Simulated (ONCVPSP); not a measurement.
## Plane-wave convergence, ONCV potential for lead (Pb)

```
Element                 : lead (Pb)
Generator               : ONCVPSP 4.0.1
Type                    : optimised norm-conserving Vanderbilt (ONCV)
Functional              : PBEsol
Relativity              : fully relativistic
Frozen core             : [Kr] 4d10 4f14
Valence charge          : 22
Reference configuration : 5s2 5p6 5d10 6s2 6p2
Partial waves           : 5s+6s: rc 1.15 bohr, ncon 3, nbas 7, qcut 8.6 1/bohr, 2 projectors; 5p+6p: rc 1.30 bohr, ncon 5, nbas 8, qcut 10.3 1/bohr, 2 projectors; 5d: rc 2.05 bohr, ncon 4, nbas 9, qcut 7.8 1/bohr, 2 projectors, debl 0.8 Ha
Local potential         : polynomial inside 1.15 bohr (lpopt 3, dvloc0 3 Ha)
Core correction         : none
```

Open shells are filled in proportion to 2j + 1.

Q: For each optimised wave give the share of its norm inside rc, the residual kinetic energy above qcut (Ha) and the cutoffs (Ha) for errors of 10, 1, 0.1 and 0.01 mHa per electron.

A:

| wave | norm inside rc | residual KE | 10 mHa | 1 mHa | 0.1 mHa | 0.01 mHa |
| --- | --- | --- | --- | --- | --- | --- |
| 5s | 0.863 | 2.8e-04 | 27.6 | 33.6 | 79.6 | 169.4 |
| 6s | 0.053 | 1.6e-04 | 24.8 | 32.3 | 39.9 | 106.1 |
| 5p j=3/2 | 0.826 | 1.3e-04 | 37.0 | 45.8 | 55.0 | 114.4 |
| 6p j=3/2 | 0.028 | 1.4e-05 | 23.0 | 37.7 | 46.7 | 54.6 |
| 5p j=1/2 | 0.896 | 1.6e-04 | 36.9 | 46.2 | 66.6 | 117.1 |
| 6p j=1/2 | 0.035 | 3.5e-05 | 17.8 | 39.7 | 49.1 | 73.6 |
| 5d j=5/2 | 0.908 | 4.0e-07 | 17.4 | 21.4 | 24.7 | 27.1 |
| d projector 2 j=5/2 | 0.008 | 1.4e-08 | 8.1 | 14.1 | 19.0 | 22.8 |
| 5d j=3/2 | 0.925 | 5.6e-07 | 17.9 | 21.8 | 25.0 | 27.4 |
| d projector 2 j=3/2 | 0.008 | 2.1e-08 | 8.4 | 14.6 | 19.4 | 23.3 |

The occupied waves need 46 Ha and 80 Ha for 1 and 0.1 mHa. Rows with under 1 % of the norm inside rc give no meaningful cutoff.

Time and hardware: the ONCVPSP run behind this needed 7.1 s on one thread (processor not recorded).
